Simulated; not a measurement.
`C=C[CH2][GeH2][F]` + `C[SiH3]` → `C[SiH2][GeH2][F]` + `C=CC` at 700 K and 1 bar (formal exchange of groups at a Ge–C bond).

Calculated with an electronic-structure code (gas phase, PBE0-D4/def2-TZVP geometries, no zero-point term in ΔE). CCSD(T)/CBS is the MP2 limit (def2-TZVPP, def2-QZVPP) plus CCSD(T) − MP2 in def2-TZVPP, frozen cores. This one scheme is used for every species. For Ge outer-core shells are correlated without core-valence functions, which leaves a few kJ/mol of doubt a bond. Scalar relativity is left out up to krypton. Each species was taken in one conformer, which may not be the lowest.

```
            species  CCSD(T)/CBS energy (Eh)  H − E (kJ/mol)  S (J/(mol·K))
`C=C[CH2][GeH2][F]`              -2294.28873           315.1          482.3
          `C[SiH3]`               -330.73916           210.8          332.0
 `C[SiH2][GeH2][F]`              -2507.28809           272.6          491.6
             `C=CC`               -117.74610           260.0          340.6
```

H − E and S are ideal-gas, rigid-rotor, harmonic terms from PBE0-D4/def2-TZVP, for one conformer and one mirror image of each species. 1 Eh = 2625.50 kJ/mol, R = 8.31446 J/(mol·K).

**Question.** By hand: ΔE, ΔH, ΔS and ΔG.

**Answer.** ΔE = (-2507.28809) + (-117.74610) − (-2294.28873) − (-330.73916) = -0.00630 Eh = -16.5 kJ/mol. Δ(H − E) = 272.6 + 260.0 − 315.1 − 210.8 = 6.7, so ΔH = -9.8 kJ/mol. ΔS = 491.6 + 340.6 − 482.3 − 332.0 = 17.9 J/(mol·K). ΔG = -9.8 − 700 × (17.9)/1000 = -22.3 kJ/mol.

**Question.** By hand: the equilibrium constant, and the temperature at which ΔG would vanish if ΔH and ΔS stayed fixed.

**Answer.** log₁₀ K = −ΔG/(RT ln 10) = 1.7. ΔH and −TΔS have one sign here, so there is no such temperature.

TΔS isn't small against ΔH here. A doubt of 5 kJ/mol in ΔE shifts log₁₀ K by 0.4 here. Other conformers and mirror images would add mixing entropy, several J/(mol·K) or more a flexible species. Modes under 60 cm⁻¹, often nearly free rotors, make the harmonic entropy too high. These are equilibria of isolated gas molecules and say nothing of rates. Largest T1 diagnostic: 0.012 (customary marks: 0.02 for closed shells, 0.045 for open ones).

Wall times of runs on species here (8 to 12 atoms): PBE0-D4/def2-TZVPP single point (4 runs), 0.7 to 4 s each; MP2/def2-QZVPP single point (3 runs), 7.5 to 34 s each; PBE0-D4/def2-TZVP relaxation (4 runs), 2.9 to 41 s each; CCSD(T)/def2-TZVPP single point (4 runs), 3.9 s to 6.4 min each; PBE0-D4/def2-TZVP vibrational analysis (4 runs), 18 s to 3.7 min each. They ran on 2 to 4 threads of Arm Neoverse V1 or Arm Neoverse V2 (where recorded). Some hosts were shared with other jobs. The program was a development build.
